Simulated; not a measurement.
Reactions of CH7ClSiSn (`[CH3][SnH]([SiH3])[Cl]`).

Gas-phase electronic energies from the program, PBE0-D4/def2-TZVP geometries. CCSD(T)/CBS adds triple-zeta CCSD(T) − MP2 to the extrapolated MP2 energy (def2 sets, frozen cores). This one scheme is used for every species, atoms too. Open shells (•) are unrestricted, without spin–orbit coupling. Spin–orbit coupling would lower the free atoms: a little for Cl. Elements past krypton have def2 core potentials. For Sn outer-core shells are correlated without core-valence functions, so the limit isn't a true one: a few kJ/mol of doubt a bond, and 10 to 20 or more in all where bonds break to atoms. Each species was taken in one conformer, which may not be the lowest.

Task: Order these by ΔE at CCSD(T)/CBS, lowest first. (Estimate.)
A. `[CH3][SnH]([SiH3])[Cl]` + H₂ → `[CH3][SnH2][Cl]` + SiH₄
B. `[CH3][SnH]([SiH3])[Cl]` + `[AlH2][SH]` → `[AlH2][S][SiH3]` + `[CH3][SnH2][Cl]`
C. `[CH3][SnH]([SiH3])[Cl]` → `[SiH3][SnH2][CH2]Cl`
D. `[CH3][SnH]([SiH3])[Cl]` + CH₄ → `[CH3][SnH]([CH3])[SiH3]` + HCl
E. `[CH3][SnH]([SiH3])[Cl]` → Cl• + `[CH3][SnH][SiH3]`•
F. `[CH3][SnH]([SiH3])[Cl]` + H–F → `[F][SnH]([SiH3])[Cl]` + CH₄
G. `[CH3][SnH]([SiH3])[Cl]` + `N[Si](N)(F)F` → `CN[Si](N)(F)F` + `[SiH3][SnH2][Cl]`
H. `[CH3][SnH]([SiH3])[Cl]` + `N[SiH](O)S` → `CS[SiH](N)O` + `[SiH3][SnH2][Cl]`

Result: F (-70.1 kJ/mol), B (-28.2 kJ/mol), A (+12.6 kJ/mol), H (+52.0 kJ/mol), G (+79.7 kJ/mol), D (+123.3 kJ/mol), C (+179.2 kJ/mol), E (+409.9 kJ/mol).

Largest T1 diagnostic: 0.014, for `[CH3][SnH][SiH3]`•.

Wall times of runs on species here (2 to 14 atoms): PBE0-D4/def2-TZVP relaxation (18 runs), 0.15 s to 1.8 min each on 2 to 4 threads, plus one NVIDIA H100 GPU for one of the runs; PBE0-D4/def2-TZVP vibrational analysis (14 runs), 0.15 s to 6.4 min each on 2 to 4 threads. They ran on various AMD EPYC, Arm Neoverse and Intel Xeon processors (where recorded). Some hosts and some GPUs were shared, so the times are rough. The program was a development build.
